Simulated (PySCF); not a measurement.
Isomers of C6H8ClNSi, mass 157.011 u with the commonest isotopes. The calculation used PBE0/pcSseg-1 in PySCF (dipole) on a GFN2-xTB geometry, gas phase. One conformer each, none proved a minimum here; rigid rotors.

**Question.** Order these by rotational constant C, smallest first.
A. `[N:1]#[C:2][CH2:3][C@@H:4]1[CH:5]=[C:6]1[SiH2:7][CH2:8][Cl:9]` with C2–C3–C4–C5 146°, C5–C6–Si7–C8 -123°, C6–Si7–C8–Cl9 59°
B. `[CH:1]#[C:2][SiH2:3][C@H:4]([CH2:5][Cl:6])[CH2:7][C:8]#[N:9]` with C2–Si3–C4–C5 -65°, Si3–C4–C5–Cl6 172°, Si3–C4–C7–C8 59°
C. `[CH2:1]=[CH:2][Si@:3]([Cl:4])([C:5]#[C:6][CH3:7])[N:8]=[CH2:9]` with C1–C2–Si3–Cl4 -121°, C2–Si3–N8–C9 121°
D. `[Cl:1][CH2:2][SiH2:3][c:4]1[cH:5][cH:6][cH:7][cH:8][n:9]1` with Cl1–C2–Si3–C4 180°, C2–Si3–C4–C5 180°
E. `[CH3:1][C:2]#[C:3][CH2:4][Si@@H:5]([Cl:6])[CH2:7][C:8]#[N:9]` with C3–C4–Si5–Cl6 -62°, C4–Si5–C7–C8 59°
F. `[CH3:1][SiH2:2][c:3]1[cH:4][cH:5][c:6]([Cl:7])[cH:8][n:9]1` with C1–Si2–C3–C4 170°

**Answer.** D (445.6 MHz), F (472.8 MHz), B (548.2 MHz), E (578.6 MHz), C (683.8 MHz), A (744.4 MHz).

**Question.** Order these by dipole moment, smallest first.
A. `[CH:1]#[C:2][SiH2:3][C@H:4]([CH2:5][Cl:6])[CH2:7][C:8]#[N:9]` with C2–Si3–C4–C5 -65°, Si3–C4–C5–Cl6 172°, Si3–C4–C7–C8 59°
B. `[CH3:1][SiH2:2][c:3]1[cH:4][cH:5][c:6]([Cl:7])[cH:8][n:9]1` with C1–Si2–C3–C4 170°
C. `[CH3:1][C:2]#[C:3][CH2:4][Si@@H:5]([Cl:6])[CH2:7][C:8]#[N:9]` with C3–C4–Si5–Cl6 -62°, C4–Si5–C7–C8 59°
D. `[Cl:1][CH2:2][SiH2:3][c:4]1[cH:5][cH:6][cH:7][cH:8][n:9]1` with Cl1–C2–Si3–C4 180°, C2–Si3–C4–C5 180°

**Answer.** B (1.28 D), C (2.73 D), A (3.83 D), D (4.26 D).

**Question.** Order these by rotational constant B, largest first.
A. `[CH2:1]=[CH:2][Si@:3]([Cl:4])([C:5]#[C:6][CH3:7])[N:8]=[CH2:9]` with C1–C2–Si3–Cl4 -121°, C2–Si3–N8–C9 121°
B. `[CH3:1][C:2]#[C:3][CH2:4][Si@@H:5]([Cl:6])[CH2:7][C:8]#[N:9]` with C3–C4–Si5–Cl6 -62°, C4–Si5–C7–C8 59°
C. `[N:1]#[C:2][CH2:3][C@@H:4]1[CH:5]=[C:6]1[SiH2:7][CH2:8][Cl:9]` with C2–C3–C4–C5 146°, C5–C6–Si7–C8 -123°, C6–Si7–C8–Cl9 59°
D. `[CH:1]#[C:2][SiH2:3][C@H:4]([CH2:5][Cl:6])[CH2:7][C:8]#[N:9]` with C2–Si3–C4–C5 -65°, Si3–C4–C5–Cl6 172°, Si3–C4–C7–C8 59°
E. `[CH3:1][SiH2:2][c:3]1[cH:4][cH:5][c:6]([Cl:7])[cH:8][n:9]1` with C1–Si2–C3–C4 170°
F. `[Cl:1][CH2:2][SiH2:3][c:4]1[cH:5][cH:6][cH:7][cH:8][n:9]1` with Cl1–C2–Si3–C4 180°, C2–Si3–C4–C5 180°

**Answer.** C (1025 MHz), B (896.7 MHz), D (821.6 MHz), A (736.1 MHz), E (533.4 MHz), F (497.7 MHz).

| SMILES | point group | Ia (u·Å²) | Ib (u·Å²) | Ic (u·Å²) | κ | μa (D) | μb (D) | μc (D) |
| --- | --- | --- | --- | --- | --- | --- | --- | --- |
| C#C[SiH2][C@H](CCl)CC#N | C1 | 397.16 | 615.15 | 921.82 | -0.25 | 2.86 | 1.38 | 2.14 |
| ClC[SiH2]c1ccccn1 | Cs | 127.79 | 1015.42 | 1134.27 | -0.97 | 4.24 | 0.49 | 0.00 |
| N#CC[C@@H]1C=C1[SiH2]CCl | C1 | 403.95 | 493.06 | 678.92 | 0.11 | 0.16 | 3.61 | 1.15 |
| CC#CC[Si@@H](Cl)CC#N | C1 | 484.78 | 563.61 | 873.47 | 0.37 | 1.33 | 2.28 | 0.70 |
| C=C[Si@](Cl)(C#CC)N=C | C1 | 411.53 | 686.56 | 739.10 | -0.81 | 2.76 | 2.53 | 0.73 |
| C[SiH2]c1ccc(Cl)cn1 | C1 | 131.56 | 947.51 | 1068.84 | -0.96 | 0.29 | 1.24 | 0.14 |
| N#C[C@H]1CC[SiH2]/C1=C/Cl | C1 | 303.28 | 567.22 | 731.10 | -0.59 | 1.86 | 3.29 | 2.17 |

Time and hardware: 7 timed runs behind this (PBE0/pcSseg-1 NMR shielding; inputs of 17 atoms) took 63 to 77 s of wall time each (median 69 s), on one thread of Arm Neoverse N1 or Intel Xeon at 2.5 GHz. The hosts were shared, so the times are rough.
